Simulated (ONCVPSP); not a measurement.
**Logarithmic derivatives: nickel (Ni), ONCV**

```json
{"Element": "Ni", "Generator": "ONCVPSP 4.0.1", "Type": "optimised norm-conserving Vanderbilt (ONCV)", "Functional": "LDA (Perdew-Zunger)", "Relativity": "fully relativistic", "Frozen core": "[Ne]", "Valence charge": "18", "Reference configuration": "3s2 3p6 3d7 (charge +3)", "Partial waves": "3s: rc 1.05 bohr, ncon 3, nbas 6, qcut 11.8 1/bohr, 3 projectors, debl 5.25 Ha; 3p: rc 0.95 bohr, ncon 4, nbas 7, qcut 17.7 1/bohr, 2 projectors, debl 1.4 Ha; 3d: rc 1.00 bohr, ncon 5, nbas 9, qcut 14 1/bohr, 2 projectors, debl 1.7 Ha", "Local potential": "polynomial inside 0.60 bohr (lpopt 5, dvloc0 -1 Ha)", "Core correction": "Teter function, parameters optimised by the program"}
```

Open shells are filled in proportion to 2j + 1.

In the s channel the program set the typed energies aside and used -5.514, 0.250, 5.500 Ha. In the p channel the program set the typed energies aside and used -4.037, 0.250 Ha (j = l + 1/2; the other j can differ). In the d channel the program set the typed energies aside and used -1.737, 0.250 Ha (j = l + 1/2; the other j can differ).

The phase is arctan(r·R′/R) of the radial function R(r), unwrapped; energies in Ha, scanned from -7 to 5 Ha. A pole is an energy at which the radial function vanishes at the test radius. The pseudo phase is shifted by a multiple of π to meet the all-electron one at the reference energy, and phase errors are pseudo minus all-electron; the curves can meet again beyond the range given. Levels narrower than the energy grid can be missing from the lists of poles.

| channel | radius (bohr) | reference energy (Ha) | poles, all-electron | poles, pseudo | unbroken range about the reference energy with phases within 0.05 rad | phase error 1 Ha above the reference energy (rad) |
| --- | --- | --- | --- | --- | --- | --- |
| s | 1.06 | -5.51 | -3.73 | -3.73 | the whole range | -0.000 |
| p3/2 | 0.97 | -4.04 | -0.98 | -0.98 | the whole range | -0.000 |
| p1/2 | 0.97 | -4.12 | -1.16 | -1.16 | the whole range | -0.000 |
| d5/2 | 1.01 | -1.74 | 0.45 | 0.45 | the whole range | +0.000 |
| d3/2 | 1.01 | -1.75 | 0.42 | 0.42 | the whole range | +0.000 |

Phases in the p1/2 channel:

```
E (Ha)  all-electron  pseudo
 -6.96         0.413   0.413
 -6.32         0.011   0.011
 -5.68        -0.466  -0.466
 -5.04        -0.853  -0.853
 -4.40        -1.105  -1.105
 -3.76        -1.267  -1.267
 -3.12        -1.376  -1.376
 -2.48        -1.456  -1.456
 -1.84        -1.517  -1.517
 -1.20        -1.568  -1.568
 -0.56        -1.612  -1.612
  0.08        -1.651  -1.651
  0.72        -1.689  -1.689
  1.36        -1.727  -1.727
  2.00        -1.767  -1.767
  2.64        -1.810  -1.810
  3.28        -1.859  -1.859
  3.92        -1.917  -1.917
  4.56        -1.990  -1.990
```

The ONCVPSP run behind this took 5.1 s of wall time on one thread (processor not recorded).
